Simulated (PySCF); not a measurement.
Members of one series of related molecules.

All values: PBE0/pcSseg-1 (PySCF) at GFN2-xTB geometries, gas phase, one conformer each.

(1) Rank by HOMO energy, highest first.
A. `C[C@@H]1C[C@]12COC[C@@H](F)[SiH2]2`
B. `C[C@@H]1C[C@]12[C@@H](F)CO[C@@H]2F`
C. `CC1=C[C@@]12COC[C@@H]2F`
D. `C[C@@H]1C[C@]12CCOC2`
E. `Cl[C@H]1COC[C@]12[C@H](C)C2`

(2) Rank by HOMO–LUMO gap, highest first.
A. `C[C@@H]1C[C@@]12COC[C@@H]2Cl`
B. `C[C@@H]1C[C@]12CCOC2`
C. `C[C@@H]1C[C@]12[C@@H](F)CO[C@@H]2F`
D. `C[C@@H]1C[C@]12COC[C@@H](F)[SiH2]2`
E. `CC1=C[C@@]12COC[C@@H]2F`

## Answers

(1) C (-6.86 eV), D (-7.15 eV), A (-7.42 eV), E (-7.59 eV), B (-8.28 eV).

(2) C (9.65 eV), B (8.67 eV), A (8.29 eV), D (8.02 eV), E (7.02 eV).

All values together:

```csv
SMILES,formula,μ (D),HOMO (eV),LUMO (eV),lowest IAO charge (e),highest IAO charge (e),lowest Hirshfeld charge (e),highest Hirshfeld charge (e)
C[C@@H]1C[C@]12CCOC2,C7H12O,1.65,-7.15,1.52,-0.417 (C),+0.150 (H),-0.157 (O),+0.047 (H)
C[C@@H]1C[C@@]12COC[C@@H]2Cl,C7H11ClO,1.49,-7.59,0.70,-0.422 (C),+0.158 (H),-0.151 (O),+0.052 (H)
CC1=C[C@@]12COC[C@@H]2F,C7H9FO,2.35,-6.86,0.16,-0.438 (C),+0.176 (H),-0.159 (O),+0.074 (H)
C[C@@H]1C[C@]12[C@@H](F)CO[C@@H]2F,C7H10F2O,1.66,-8.28,1.37,-0.420 (C),+0.342 (C),-0.143 (O/F),+0.122 (C)
C[C@@H]1C[C@]12COC[C@@H](F)[SiH2]2,C7H13FOSi,2.18,-7.42,0.60,-0.419 (C),+0.740 (Si),-0.142 (O),+0.328 (Si)
```

Conformers: `[CH3:1][C@@H:2]1[CH2:3][C@:4]12[CH2:5][CH2:6][O:7][CH2:8]2` with C1–C2–C3–C4 -111°, C2–C3–C4–C5 112°, C3–C4–C5–C6 129°, C4–C5–C6–O7 32°; `[CH3:1][C@@H:2]1[CH2:3][C@@:4]12[CH2:5][O:6][CH2:7][C@@H:8]2[Cl:9]` with C1–C2–C3–C4 -111°, C2–C3–C4–C5 -111°, C3–C4–C5–O6 -163°, C4–C5–O6–C7 36°; `[CH3:1][C:2]1=[CH:3][C@@:4]12[CH2:5][O:6][CH2:7][C@@H:8]2[F:9]` with C2–C3–C4–C5 -108°, C3–C4–C5–O6 -173°, C4–C5–O6–C7 37°, C5–O6–C7–C8 -35°; `[CH3:1][C@@H:2]1[CH2:3][C@:4]12[C@@H:5]([F:6])[CH2:7][O:8][C@@H:9]2[F:10]` with C1–C2–C3–C4 -110°, C2–C3–C4–C5 113°, C3–C4–C5–F6 22°, C4–C5–C7–O8 -16°; `[CH3:1][C@@H:2]1[CH2:3][C@:4]12[CH2:5][O:6][CH2:7][C@@H:8]([F:9])[SiH2:10]2` with C1–C2–C3–C4 -112°, C2–C3–C4–C5 110°, C3–C4–C5–O6 -160°, C4–C5–O6–C7 -73°.

Time and hardware: 5 timed runs behind this (PBE0/pcSseg-1 NMR shielding; inputs of 18 to 23 atoms) took 2.4 to 3.8 min of wall time each (median 3.4 min), on one thread of Intel Xeon at 2.5 GHz. The hosts were shared, so the times are rough.
